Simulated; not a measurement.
Isolated molecules relaxed with PBE0-D4/def2-TZVP; ΔE leaves out vibrations. CCSD(T)/CBS adds triple-zeta CCSD(T) − MP2 to the extrapolated MP2 energy (def2 sets, frozen cores). Functionals use def2-TZVPP. B3LYP here is the variant with VWN-RPA as its local correlation; programs differ in this. For Ga, Se outer-core shells are correlated without core-valence functions, which leaves a few kJ/mol of doubt a bond. Scalar relativity is left out up to krypton. Each species was taken in one conformer, which may not be the lowest.

Consider the redistribution: `C=C[B](C)[GaH][F]` + `C[Se]BCl` → `C[Se][GaH][F]` + `C=CB(C)BCl`.

`C=C[B](C)[GaH][F]`:

```xyz
13

C    -0.794    0.804   -1.905
C    -0.994    0.608   -0.596
B     0.071   -0.085    0.281
C     1.600    0.122    0.047
Ga   -0.593   -1.328    1.842
F    -1.119   -0.444    3.291
H     0.161    0.581   -2.371
H    -1.578    1.158   -2.568
H    -1.988    0.829   -0.208
H     1.932    0.802    0.846
H     2.204   -0.781    0.169
H     1.856    0.608   -0.899
H    -0.758   -2.875    2.072
```

`C[Se]BCl`:

Cartesian coordinates in Å:
```
C -1.127 -0.565 0.545
Se -0.526 1.093 -0.290
B 1.294 0.650 -0.627
Cl 2.340 1.820 -1.393
H -1.934 -0.983 -0.052
H -0.293 -1.261 0.590
H -1.483 -0.340 1.548
H 1.730 -0.416 -0.322
```

`C[Se][GaH][F]`:

Z-matrix (Å, degrees):
```
C
Se 1 1.965
H 1 1.087 2 107.9
H 1 1.087 2 110.0 3 -120.4
H 1 1.087 2 107.9 3 119.2
Ga 2 2.294 1 98.2 3 120.5
F 6 1.764 2 112.6 1 0.0
H 6 1.550 2 130.2 1 -180.0
```

`C=CB(C)BCl`:

Cartesian coordinates in Å:
```
C -0.369 2.063 0.484
C -0.507 0.793 0.877
B 0.076 -0.397 0.066
C 0.261 -0.321 -1.489
B 0.483 -1.814 0.864
Cl -0.759 -3.039 1.075
H 0.093 2.316 -0.465
H -0.686 2.900 1.099
H -0.958 0.624 1.854
H -0.544 -0.931 -1.922
H 1.190 -0.777 -1.842
H 0.164 0.680 -1.916
H 1.555 -2.098 1.313
```

```tsv
level	ΔE (kJ/mol)	difference from CCSD(T)/CBS
PBE-D4	-14.2	6.2
r2SCAN-D4	-22.3	-1.9
PBE0-D4	-21.0	-0.6
B3LYP-D4	-23.3	-2.9
ωB97X-V	-26.1	-5.7
ωB97M-V	-23.3	-2.9
B2PLYP	-23.1	-2.7
PBE	-14.2	6.2
r2SCAN	-22.1	-1.7
PBE0	-20.9	-0.5
B3LYP	-23.6	-3.2
HF/def2-TZVPP	-45.5	-25.1
MP2/def2-TZVPP	-18.2	2.2
SCS-MP2/def2-TZVPP	-21.5	-1.1
CCSD/def2-TZVPP	-24.9	-4.5
CCSD(T)/def2-TZVPP	-21.6	-1.2
HF/def2-QZVPP	-45.7	-25.3
MP2/def2-QZVPP	-17.5	2.9
SCS-MP2/def2-QZVPP	-21.2	-0.8
HF/CBS(def2)	-45.7	-25.3
MP2/CBS(def2)	-16.9	3.5
CCSD/CBS(def2)	-23.6	-3.2
CCSD(T)/CBS	-20.4	0
```

Largest T1 diagnostic among the species: 0.013.

In def2-TZVPP, CCSD(T) changes the Hartree–Fock value by +23.9 kJ/mol (the triples alone add +3.2 kJ/mol) and MP2 changes it by +27.3 kJ/mol. From PBE to PBE0 (25 % exact exchange), in def2-TZVPP and without D4, ΔE moves by −6.7 kJ/mol.

CCSD(T)/CBS has its own doubt, a few kJ/mol and more with outer-core shells, so smaller differences from it don't rank the levels.

Wall-clock times of runs on species here (8 to 13 atoms): PBE-D4/def2-TZVPP single point (4 runs), 1.9 to 7.5 s each on 2 to 4 threads, plus one NVIDIA H100 GPU for one of the runs; B3LYP-D4/def2-TZVPP single point (4 runs), 3.5 to 7 s each on 2 to 4 threads, plus one NVIDIA H100 GPU for one of the runs; MP2/def2-QZVPP single point (4 runs), 10 to 46 s each on 2 to 4 threads, plus one NVIDIA H100 GPU for one of the runs; CCSD(T)/def2-TZVPP single point (4 runs), 8 s to 14 min each on 2 to 4 threads, plus one NVIDIA H100 GPU for one of the runs. They ran on various AMD EPYC and Arm Neoverse processors (where recorded). Some hosts and some GPUs were shared, so the times are rough. The program was a development build.
